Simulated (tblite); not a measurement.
Species: C5H5F2O3 (doublet state).
Structure used (GFN2-xTB), in Å, numbered top down from 1:
```
atom  x, y, z in Å
O1    -2.7938   -0.0921    1.0467
C2    -1.7536   -0.1460    0.4612
C3    -1.2766    0.7954   -0.6308
O4    -0.0857    0.2315   -1.1536
C5     0.4729   -0.5986   -0.2191
O6     1.3597    0.1784    0.7129
C7     2.3987    0.7976    0.2557
F8     3.3616    0.0743   -0.3503
F9     2.2246    1.9323   -0.4480
C10   -0.6383   -1.1565    0.6537
H11   -1.0837    1.7868   -0.2009
H12   -1.9992    0.8963   -1.4424
H13    1.1131   -1.3282   -0.7221
H14   -0.9625   -2.1411    0.3164
H15   -0.3417   -1.2220    1.6987
```

Structure optimised with GFN2-xTB, isolated species. This method treats the open shell by occupation alone, without spin polarisation.

Take the most abundant isotopes and a rigid rotor. The values belong to one conformer with, in the numbering `[O:1]=[C:2]1[CH2:3][O:4][C@@H:5]([O:6][C:7]([F:8])[F:9])[CH2:10]1`, O4–C5–O6–C7 -62°, C5–O6–C7–F8 -61°, O1–C2–C3–O4 -172°, C2–C3–O4–C5 -23°, C3–O4–C5–O6 -86°, O4–C5–C10–C2 -22°.

Give the principal moments of inertia and the rotational constants in MHz.

Ia = 154.85, Ib = 651.57, Ic = 705.41 u·Å²; 505379 MHz·u·Å²/I gives A = 3264, B = 775.6, C = 716.4 MHz.

What kind of rotor is it?

A near-prolate asymmetric top. Ray's parameter κ = (2B − A − C)/(A − C) = -0.954; −1 is the prolate and +1 the oblate limit.

Is it planar, by Δ = Ic − Ia − Ib?

Not planar: Δ = Ic − Ia − Ib = -101.01 u·Å². For a rigid frame Δ = −2 Σ m c², so Σ m c² = 50.50 u·Å² lies off the ab plane: 4.65 from hydrogen and 45.85 from heavier atoms. The atom farthest from that plane is 1.37 Å away.

Give the other two planar moments, Paa and Pbb, and the rms extents of the mass along the axes.

Paa = Σ m a² = (Ib + Ic − Ia)/2 = 601.06 and Pbb = Σ m b² = (Ia + Ic − Ib)/2 = 104.34 u·Å². With the mass M = 151.02 u, the rms extents √(P/M) along a, b and c are 1.99, 0.83, 0.58 Å.

List the rotational levels J(Ka,Kc) to J = 3 (MHz).

Above 0(0,0):
J = 1: 1(0,1) 1492, 1(1,1) 3980, 1(1,0) 4039
J = 2: 2(0,2) 4475, 2(1,2) 6905, 2(1,1) 7083, 2(2,1) 14547, 2(2,0) 14548
J = 3: 3(0,3) 8947, 3(1,3) 11292, 3(1,2) 11647, 3(2,2) 19023, 3(2,1) 19028, 3(3,1) 31612, 3(3,0) 31612

For this open shell read J as N, the rotation without spin; fine and hyperfine splittings come on top. Its GFN2-xTB frequencies are all real (lowest 26 cm⁻¹). Zero-point vibration and centrifugal distortion are left out.

These are computed values.

Wall-clock times with 15 atoms in the input: GFN2-xTB harmonic vibrations run, 0.47 s; GFN2-xTB geometry optimisation, 0.77 s. They ran on one thread of Arm Neoverse V1. Each time covers all that its run computed. The hosts were shared with other jobs, which can slow a run.
